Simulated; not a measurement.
Q: Coulomb parameter of the 5d shell of the iridium ion Ir+ in the model configuration [Xe] 4f14 5d7 6s1, as a second difference U = [E(n + 1) + E(n - 1) - 2 E(n)] / (1)^2 with all orbitals relaxed. "Bare": the charge of the atom changes with n. "Screened": the 6s shell takes up the change at fixed total charge, which measures U(5d,5d) + U(6s,6s) - 2 U(5d,6s). All-electron calculation, scalar-relativistic Kohn-Sham, BLYP, spin-unpolarised, spherical densities, point nucleus. Program: a radial shooting solver on a logarithmic mesh with Libxc functionals. Estimate both.

A: U(bare) = 10.734 eV, U(screened by 6s) = 1.089 eV, against the Slater integral F0(5d,5d) = 14.762 eV with frozen orbitals.

Cost: 5 timed runs behind this needed 0.21 to 0.23 s of wall time each (median 0.23 s), on one thread (processor not recorded).
